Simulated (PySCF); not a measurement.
Here is a job for PySCF.
```python
from pyscf import gto, scf, dft

mol = gto.M(
    atom='''
C     1.28089259    0.21169350    0.68335560
S     0.01499802    0.28322653   -0.56655118
C    -1.30390679   -0.64629964    0.18600725
H     1.54226619   -0.82365746    0.90480822
H     2.15771555    0.74065689    0.31689816
H     0.93231569    0.67887698    1.60539170
H    -0.98486767   -1.67128238    0.37976291
H    -2.15303809   -0.65232660   -0.49358934
H    -1.59627479   -0.19625504    1.13537012
''',
    basis='def2-sv(p)',
    charge=1,
    spin=1,
    verbose=4,
)

mf = dft.UKS(mol)
mf.xc = 'tpss'
mf.kernel()
```

Question: Predict the Mulliken (on the basis functions themselves) charges in atom order from TPSS/def2-SV(P) (PySCF).

Answer: C1 -0.39, S2 0.39, C3 -0.39, H4 0.23, H5 0.24, H6 0.23, H7 0.23, H8 0.24, H9 0.23

Question: What total energy does TPSS/def2-SV(P) give?

Answer: -477.5397 Eh

Question: Estimate the number of basis functions that TPSS/def2-SV(P) returns for this input.

Answer: 58

Question: Estimate the <S^2> that TPSS/def2-SV(P) returns for this input.

Answer: 0.754

These values belong to the state on which the SCF converged, which isn't shown to be the lowest.
